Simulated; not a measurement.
Total energies of AlH2(OEt) (C2H7AlO) from the program at PBE-D4/def2-TZVP, gas phase (1 Eh = 27.2114 eV = 2625.5 kJ/mol). The reference geometry is relaxed at PBE-D4/def2-SVP.

```tsv
state	geometry	energy (Eh)
charge 0 singlet	reference	-397.83778
charge 1 doublet	reference	-397.50070
charge 1 doublet	relaxed at PBE-D4/def2-SVP	-397.50439
free Al atom (doublet)	–	-242.22759
free H atom (doublet)	–	-0.49962
free O atom (triplet)	–	-75.00967
free C atom (triplet)	–	-37.79597
```

Task: Work out the vertical ionisation energy to the doublet.

Result: E(charge 1 doublet) − E(charge 0 singlet) = -397.50070 − (-397.83778) = 0.33708 Eh = 9.17 eV. For comparison, −ε of the highest occupied level is 6.13 eV at this level, 3.04 eV less.

Task: How much does the charge 1 doublet relax, and what is the adiabatic ionisation energy?

Result: Relaxation: -397.50070 − (-397.50439) = 0.00369 Eh = 0.10 eV. Adiabatic ionisation energy: 0.33339 Eh = 9.07 eV, without zero-point energy. 

Task: What is the binding energy per atom against free atoms?

Result: Atoms: 1 × (-242.22759) + 7 × (-0.49962) + 1 × (-75.00967) + 2 × (-37.79597) = -396.32654 Eh. Binding: -396.32654 − (-397.83778) = 1.51124 Eh = 41.12 eV, or 3.74 eV for each of 11 atoms (no zero-point energy, no counterpoise term).

Timing: 3 timed runs behind this (PBE-D4/def2-TZVP single point; inputs of 11 atoms) took 1.5 to 2.9 s of wall time each, on 2 threads of AMD EPYC 7R13. Launch command: `dft run in.yaml --threads 2 --pin off --events-out ev --progress --plain --max-ram 31744MiB --backend cpu`. The hosts were shared with other jobs. The program was a development build.
